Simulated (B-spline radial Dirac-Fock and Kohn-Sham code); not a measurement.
**X-ray scattering factor of Ra³¹⁺**

System: Ra³¹⁺, [Kr] 4d10 4f11.

Model: relativistic Hartree-Fock (Dirac-Fock) wave functions, averaged over the configuration. Program: a radial finite-basis atomic code. f₀ is the Fourier transform of the spherical electron density, S the Waller-Hartree incoherent function, and s = sin θ/λ.

```
s (Å⁻¹)      f₀       S
      0  57.000   0.000
   0.05  56.912   0.063
   0.06  56.873   0.091
   0.07  56.827   0.124
   0.09  56.715   0.204
    0.1  56.648   0.252
   0.13  56.407   0.424
   0.15  56.213   0.562
   0.18  55.872   0.804
   0.22  55.327   1.189
   0.26  54.684   1.641
   0.32  53.547   2.431
   0.38  52.222   3.340
   0.46  50.204   4.700
   0.55  47.662   6.377
   0.66  44.296   8.543
   0.79  40.159  11.141
   0.95  35.167  14.238
   1.14  29.810  17.641
   1.37  24.554  21.331
   1.65  20.039  25.302
   1.98  16.757  29.420
   2.38  14.357  33.665
```

f₀ starts at the number of electrons, 57, and has fallen to half at s ≈ 1.20 Å⁻¹. The sum of ⟨r²⟩ over the electrons is 4.794 bohr².

Values without a named source are computed, but for edge energies of neutral atoms, which are taken from tables.
